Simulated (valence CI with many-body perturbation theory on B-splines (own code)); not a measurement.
Og³⁵⁺: what each term of the Hamiltonian does

Calculated by configuration interaction combined with many-body perturbation theory (CI+MBPT): five valence electrons over a frozen Dirac-Fock core [Xe] 4f14 5d10, a basis of 7 s, 7 p, 7 d, 7 f, 4 g, 2 h functions for each j, with the one-electron correlation potential Σ1, the two-electron term Σ2, the three-electron term Σ3, Breit, model QED; selected CI, second order for the rest, scaled by the run's own slope (own B-spline code, finite nucleus).

The last digits are not significant, and no measured levels were compared; by estimate large intervals hold to a few tenths of a per cent, small ones and those within an open d or f shell to about a per cent. Core correlation moves these levels by up to 20000 cm⁻¹, and in measured spectra 5 to 20 % of such shifts remained as error; rates that hang on mixing are uncertain with them. Among the levels kept, up to 370 cm⁻¹ of a level comes from second order outside the variational space, and about a tenth of that is noise between levels of different J, which matters for small intervals. The start configuration was taken from a lighter ion of the sequence.

Each rung adds one term. CI alone is the Dirac-Coulomb CI over the frozen core; QED comes last and gives the full result, which names the levels. Energies are above (5f5/2^5) J=5/2 on the same rung, in cm⁻¹.

Levels are named by their leading jj configuration (3d3/2^4 stands for four electrons in 3d with j = 3/2), which in mixed levels can hold well under half, so a name can repeat and another be missing. Letters in brackets count levels of one name in rising energy.

| Level | CI alone | + Σ1 | + Σ2 | + Σ3 | + Breit | Full |
| --- | --- | --- | --- | --- | --- | --- |
| (5f5/2^4 5f7/2) J=7/2 [a] | 80020 | 81547 | 82963 | 83168 | 80827 | 81185 |
| (5f5/2^4 5f7/2) J=5/2 [a] | 85799 | 87320 | 88468 | 88556 | 86341 | 86694 |
| (5f5/2^4 5f7/2) J=3/2 [a] | 89049 | 90574 | 92098 | 92211 | 90027 | 90381 |
| (5f5/2^4 5f7/2) J=1/2 | 97657 | 99235 | 100795 | 100699 | 98376 | 98744 |
| (5f5/2^4 5f7/2) J=15/2 | 108014 | 109517 | 108371 | 108056 | 104572 | 104921 |
| (5f5/2^4 5f7/2) J=9/2 [a] | 106428 | 108056 | 108536 | 108577 | 105742 | 106120 |
| (5f5/2^4 5f7/2) J=11/2 [a] | 113881 | 115471 | 114774 | 114794 | 111819 | 112188 |
| (5f5/2^4 5f7/2) J=13/2 | 118748 | 120348 | 118856 | 118671 | 115373 | 115744 |
| (5f5/2^4 5f7/2) J=7/2 [b] | 121018 | 122764 | 122787 | 122861 | 120095 | 120498 |
| (5f5/2^4 6s) J=7/2 | 90585 | 87763 | 105498 | 106398 | 113932 | 122391 |
| (5f5/2^4 5f7/2) J=9/2 [b] | 133450 | 135190 | 133858 | 133890 | 131003 | 131400 |
| (5f5/2^4 6s) J=9/2 | 104643 | 101802 | 121048 | 121672 | 129110 | 137537 |
| (5f5/2^4 5f7/2) J=5/2 [b] | 138527 | 140210 | 139094 | 139610 | 137254 | 137642 |
| (5f5/2^4 5f7/2) J=11/2 [b] | 146917 | 148667 | 146428 | 146767 | 143744 | 144146 |
| (5f5/2^4 5f7/2) J=3/2 [b] | 148335 | 149968 | 147708 | 148607 | 146335 | 146713 |
| (5f5/2^4 6s) J=3/2 | 117690 | 114832 | 132003 | 133212 | 141162 | 149601 |
| (5f5/2^4 6s) J=5/2 | 122861 | 120022 | 138141 | 139189 | 146998 | 155425 |
| (5f5/2^3 5f7/2^2) J=9/2 [a] | 176109 | 179030 | 181552 | 181713 | 177208 | 177910 |
| (5f5/2^3 5f7/2^2) J=5/2 [a] | 179214 | 182238 | 185268 | 185265 | 180874 | 181599 |

(1) How does the ionisation energy move along the ladder, and which term matters most?

## Answers

(1) CI alone 1086.4, + Σ1 1089.5, + Σ2 1094.7, + Σ3 1094.5, + Breit 1094.1, + QED 1094.2 eV. The largest step is Σ2, 5.1 eV.

Timing: the run behind this took 22 min of wall time on one thread of Intel Xeon at 2.3 GHz. The host was shared with other jobs.
